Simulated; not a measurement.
All-electron atom: Fr LVIII in [Ar] 3d10 4s2.

All-electron calculation, non-relativistic Kohn-Sham, PBE, spin-polarised, spherical densities, point nucleus; relativity is left out, which matters for an element this heavy. Program: a radial shooting solver on a logarithmic mesh with Libxc functionals.

Energy parts (eV):
| part | energy |
|---|---|
| total | -540718.70 |
| kinetic | 540672.93 |
| electron-nucleus | -1165023.81 |
| Hartree | 90973.95 |
| exchange-correlation | -7341.77 |

Orbitals (lengths in bohr, moments of r in powers of bohr; <r^-3> diverges for s and p1/2):
orbital  occ.  eigenvalue (eV)  <r^-3>      <r>      <r^2>
1s          2        -92705.90       -  0.01739  0.0004038
2s          2        -18535.49       -  0.07277   0.006200
2p          6        -18021.61   23720  0.06139   0.004556
3s          2        -6808.703       -   0.1781    0.03604
3p          6        -6570.736    5578   0.1688    0.03282
3d         10        -6137.803    1008   0.1462    0.02474
4s          2        -3478.521       -   0.3404     0.1300

The highest occupied level is 4s at -3478.5 eV. The density falls to 0.001 e/bohr^3 at r = 0.80 bohr. Summed over all electrons, <r^2> = 0.8170 bohr^2, which gives a Langevin (diamagnetic) susceptibility term of -0.647 x 10^-6 cm^3/mol. Virial ratio -V/T = 2.00008. The electron density at the nucleus is 4.757e+05 e/bohr^3. For comparison, the ionisation energy in NIST's Atomic Spectra Database is 3828 eV (theoretical). In exact Kohn-Sham theory the highest level is minus the ionisation energy, but local and semilocal functionals leave it too shallow, through self-interaction and a potential that decays too fast; potentials with the right tail come closer.

Cost: the run behind this took 0.12 s of wall time on one thread (processor not recorded).
